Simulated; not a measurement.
Reactions of C$_{6}$H$_{10}$ (`CC#CCCC`).

Computed with an electronic-structure code on PBE0-D4/def2-TZVP structures; ΔE is electronic, products minus reactants. CCSD(T)/CBS adds triple-zeta CCSD(T) − MP2 to the extrapolated MP2 energy (def2 sets, frozen cores). This one scheme is used for every species. Functionals use def2-TZVPP. Elements past krypton have def2 core potentials. For Ge, In, Sn, Ti outer-core shells are correlated without core-valence functions, which leaves a few kJ/mol of doubt a bond. Scalar relativity is left out up to krypton. One conformer a species, not always the lowest.

```
                                                                  reaction  r2SCAN-D4 (eV)  HF/CBS(def2) (eV)  PBE0-D4 (eV)  PBE-D4 (eV)
      `CC#CCCC` + `C[O][GeH]([OH])[O]C` → `CC[O][GeH]([O]C)[O]C` + `CC#CC`            0.43               0.35          0.46         0.43
                                         `CC#CCCC` + H₂ → propane + `C#CC`           -0.38              -0.63         -0.38        -0.34
                 `CC#CCCC` + `C[Si](N)(O)Cl` → `CO[Si](C)(N)Cl` + `CC#CCC`            0.56               0.45          0.57         0.55
        `CC#CCCC` + `[OH][In]([SH])[SH]` → `C[O][In]([SH])[SH]` + `C#CCCC`            0.86               0.78          0.89         0.87
                                   `CC#CCCC` + CH₃NH₂ → `CC#CNC` + propane            0.24               0.28          0.24         0.21
`CC#CCCC` + `[OH][Ti]([OH])([F])[F]` → `C[O][Ti]([OH])([F])[F]` + `C#CCCC`            0.62               0.52          0.65         0.63
                                      `CC#CCCC` + CH₃OH → `CCCOC` + `C#CC`            0.46               0.39          0.52         0.50
                                     `CC#CCCC` + ethane → `CC#CCCCC` + CH₄           -0.09              -0.03         -0.08        -0.08
                      `CC#CCCC` + `[NH2][SnH3]` → `CC[NH][SnH3]` + `CC#CC`            0.34               0.32          0.34         0.32
      `CC#CCCC` + `[OH][GeH]([OH])[OH]` → `C[O][GeH]([OH])[OH]` + `CC#CCC`            0.57               0.47          0.59         0.57
```

Task: Give the CCSD(T)/CBS values in the same order. (Best estimate.)

Result: The calculation gave: 0.48, -0.42, 0.59, 0.83, 0.36, 0.58, 0.47, -0.10, 0.35, 0.62 eV.

Largest T1 diagnostic: 0.023, for `[OH][Ti]([OH])([F])[F]`.

Wall times of runs on species here (2 to 20 atoms): PBE0-D4/def2-TZVPP single point (26 runs), 0.05 to 6 s each on 2 to 6 threads, plus one NVIDIA H100 GPU for 6 of the runs; r2SCAN-D4/def2-TZVPP single point (26 runs), 0.2 to 7.5 s each on 2 to 6 threads, plus one NVIDIA H100 GPU for 6 of the runs; PBE0-D4/def2-TZVP relaxation (26 runs), 0.15 s to 3.5 min each on 2 to 6 threads, plus one NVIDIA H100 GPU for 7 of the runs; PBE0-D4/def2-TZVP vibrational analysis (20 runs), 0.15 s to 3.9 min each on 2 to 4 threads, plus one NVIDIA H100 GPU for 2 of the runs. They ran on various AMD EPYC, Arm Neoverse and Intel Xeon processors (where recorded). Some hosts and some GPUs were shared, so the times are rough. The program was a development build.
